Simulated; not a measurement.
Species: Pu0.75+. Configuration: [Rn] 5f(up 3, down 3) 7s(up 1, down 0.25) (fractional occupations, a model configuration). Method: scalar-relativistic Kohn-Sham, SCAN, spin-polarised, spherical densities, finite nucleus; meta-GGA in the generalised Kohn-Sham scheme; Fermi nuclear charge, rms radius 5.8948 fm; computed with a radial shooting solver on a logarithmic mesh with Libxc functionals.

X-ray form factor f0, the Fourier transform of the density (f0(0) = 93.25):

| sin(theta)/lambda (1/angstrom) | f0 (electrons) |
|---|---|
| 0.05 | 91.867 |
| 0.1 | 88.383 |
| 0.15 | 83.945 |
| 0.2 | 79.258 |
| 0.25 | 74.653 |
| 0.3 | 70.320 |
| 0.4 | 62.759 |
| 0.5 | 56.543 |
| 0.6 | 51.298 |
| 0.8 | 42.832 |
| 1 | 36.385 |
| 1.25 | 30.164 |
| 1.5 | 25.189 |
| 2 | 18.202 |

Timing: the calculation behind this took 1.1 s (wall time) on one thread (processor not recorded).
